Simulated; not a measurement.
Input (CCSD(T)/def2-TZVPPD): A basis named .json is the Basis Set Exchange file of that set.

Input:
```yaml
crystal:
  periodic: [false, false, false]
  atoms:
    - {symbol: Sn, position_ang: [-0.01876508, 0.00590303, 0.48822962]}
    - {symbol: Cl, position_ang: [1.34296491, 1.56781976, -0.68648957]}
    - {symbol: Cl, position_ang: [-1.28777351, -1.58518162, -0.74947989]}
basis:
  gaussian:
    orbitals: def2-TZVPPD.json
total_charge: 1
magnetization: {spin_polarized: true, initial_magnetization: 1}
correlation: {method: ccsd_t, electrons: outside_noble_gas}
```

Output:

```
WARN dft: RAYON_NUM_THREADS=1 ignored (pool sized by the plan → 1); use --threads N
Functional definition: HF
integrals: 0.67 GiB planned
1103 factors; integrals over basis functions are off by at most 8.6e-4 eV
mean field: 0.87 GiB planned
mean field evaluation 1: about -30803.7368 eV, gradient 2.3e1 eV
mean field evaluation 2: about -30803.8024 eV, gradient 2.3e1 eV
mean field evaluation 4: about -30807.3788 eV, gradient 2.4e0 eV
mean field evaluation 8: about -30807.4993 eV, gradient 1.4e-1 eV
mean field evaluation 16: about -30807.4998 eV, gradient 2.1e-6 eV
mean field evaluation 32: about -30805.3646 eV, gradient 3.4e0 eV
mean field evaluation 64: about -30804.6337 eV, gradient 7.4e-1 eV
mean field evaluation 96: about -30804.3188 eV, gradient 5.8e0 eV
mean field evaluation 128: about -30805.4783 eV, gradient 5.4e-3 eV
mean field evaluation 160: about -30805.4529 eV, gradient 5.6e-1 eV
mean field -30807.49975024 eV, -1132.1547337480 hartree, gradient 2.1e-6 eV, S^2 0.799642; 5 other end points of the search recorded, 0 dependent functions left out
determinant -30807.49975024 eV, -1132.1547337480 hartree, with singles and doubles -30820.34528124 eV, -1132.6267983051 hartree
determinant -30805.47828179 eV, -1132.0804461525 hartree, with singles and doubles -30818.58230272 eV, -1132.5620100398 hartree
determinant -30805.35707226 eV, -1132.0759917847 hartree, with singles and doubles -30818.51313605 eV, -1132.5594682114 hartree
determinant -30804.64506637 eV, -1132.0498260506 hartree, with singles and doubles -30818.05651726 eV, -1132.5426877803 hartree
determinant -30804.53603556 eV, -1132.0458192424 hartree, with singles and doubles -30817.99995993 eV, -1132.5406093368 hartree
19 core orbitals not correlated
reference -30807.49975024 eV, -1132.1547337480 hartree; 9, 8 occupied and 130, 131 virtual orbitals, 1103 factors
second order -11.77038009 eV of doubles, -0.00000000 eV of singles
coupled cluster: 1.50 GiB planned
cycle   1  -12.77373933 eV  change   -3.7e-1 eV  update   2.1e-2
cycle   2  -12.79778165 eV  change   -2.4e-2 eV  update   5.3e-3
cycle   3  -12.79912583 eV  change   -1.3e-3 eV  update   3.2e-3
cycle   4  -12.80062538 eV  change   -1.5e-3 eV  update   1.6e-3
cycle   5  -12.80113241 eV  change   -5.1e-4 eV  update   1.0e-3
cycle   6  -12.80141170 eV  change   -2.8e-4 eV  update   5.6e-4
cycle   7  -12.80135244 eV  change    5.9e-5 eV  update   3.0e-4
cycle   8  -12.80133475 eV  change    1.8e-5 eV  update   1.4e-4
cycle   9  -12.80129846 eV  change    3.6e-5 eV  update   5.7e-5
cycle  10  -12.80128244 eV  change    1.6e-5 eV  update   1.9e-5
perturbative correction -0.64059310 eV, -0.0235413621 hartree
Total energy: -30820.94162577 eV, -1132.6487135626 hartree
```
